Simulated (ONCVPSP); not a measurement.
## Before and after: ONCV potential for neptunium (Np)

neptunium (Np), optimised norm-conserving Vanderbilt (ONCV), made with ONCVPSP 4.0.1 (PBEsol, scalar-relativistic). Core [Rn], reference 5f4 6d2 7s1. Waves: 7s: rc 3.75 bohr, ncon 4, nbas 7, qcut 1.3 1/bohr, 2 projectors, debl 3.4 Ha; p scattering state at 0.19 Ha: rc 4.05 bohr, ncon 4, nbas 7, qcut 1.6 1/bohr, 2 projectors, debl 2.6 Ha; 6d: rc 3.35 bohr, ncon 3, nbas 7, qcut 5.3 1/bohr, 2 projectors, debl 0.5 Ha; 5f: rc 1.15 bohr, ncon 4, nbas 7, qcut 8.5 1/bohr, 2 projectors, debl 1.6 Ha. Local part: polynomial inside 1.05 bohr (lpopt 5, dvloc0 0 Ha). Core correction: polynomial model core, fcfact 0.15.

In the p channel the program set the typed energies aside and used 0.050, 2.650 Ha.

All-electron outer shells of the reference configuration (PBEsol, scalar-relativistic, ld1.x):

```
shell  level (eV)  outermost node (bohr)  outermost maximum (bohr)
   6p      -23.23                   0.87                      1.58
   7s       -4.02                   1.71                      3.46
   5f       -3.49                   0.43                      1.02
   6d       -1.84                   1.05                      2.41
```

Change: d: ncon 5, nbas 9.

Cutoffs: the cutoffs (Ha) at which the residual kinetic energy of the hardest occupied pseudo-wave falls to 1 and 0.1 mHa per electron; they do not see the model core or the augmentation charge, which bear on the density cutoff. Errors are all-electron minus pseudo energies relative to the spin-unpolarised reference configuration.

Task: Predict the effect on cutoff, ghosts and configuration errors.

Result: The potential gets neither clearly harder nor softer (140 Ha and 161 Ha → 140 Ha and 161 Ha); both files keep a bound ghost (f, p, s); the lowest positive-energy flag moves from d at 2.7 eV to d at 5.3 eV; the number of tests with a reliable result goes from 3 to 4; the errors of the 3 common tests hardly move.

| quantity | base | changed |
| --- | --- | --- |
| cutoff, loose | 140 Ha | 140 Ha |
| cutoff, tight | 161 Ha | 161 Ha |
| loose cutoff by channel | s 5.9 Ha, d 4.9 Ha, f 140 Ha | s 5.9 Ha, d 4.8 Ha, f 140 Ha |
| bound ghosts | s, p, f | s, p, f |
| GHOST(+) flags under 300 eV | d at 2.7 eV, p at 22.5 eV, s at 113.8 eV | d at 5.3 eV, p at 22.5 eV, s at 113.8 eV |
| tests with a reliable result | 3 of 4 | 4 of 4 |
| error for 5f4 6d1 7s2, meV [ΔE -2.12 eV] | +3.2 | +3.6 |
| error for 5f4 6d1 7s1, meV [ΔE 4.74 eV] | -17 | -17 |
| error for 5f4 6d1 7s0, meV [ΔE 16.97 eV] | -101 | -101 |
| s: phases at 3.81 bohr within 0.05 rad from the reference energy up to (Ha; the scan ends near 5) | n/a | n/a |
| p: phases at 4.12 bohr within 0.05 rad from the reference energy up to (Ha; the scan ends near 5) | 0.5 | 0.5 |
| d: phases at 3.40 bohr within 0.05 rad from the reference energy up to (Ha; the scan ends near 5) | 3.5 | 3.6 |
| f: phases at 1.17 bohr within 0.05 rad from the reference energy up to (Ha; the scan ends near 5) | to the end of the scan | to the end of the scan |
| rms error of d²Exc/dni dnj with the model core, mHa | 9.97 | 9.97 |

 A true bound ghost makes a file unfit for plane-wave use even where its test errors are small: the radial tests pick states by their node count and pass the ghost by.

The phases are scanned on a grid, which can step over a narrow ghost, so a range of agreement may be shorter than given.

Timing: of two timed runs behind this, the shorter took 8.7 s of wall time and the longer 8.9 s, on one thread (processor not recorded).
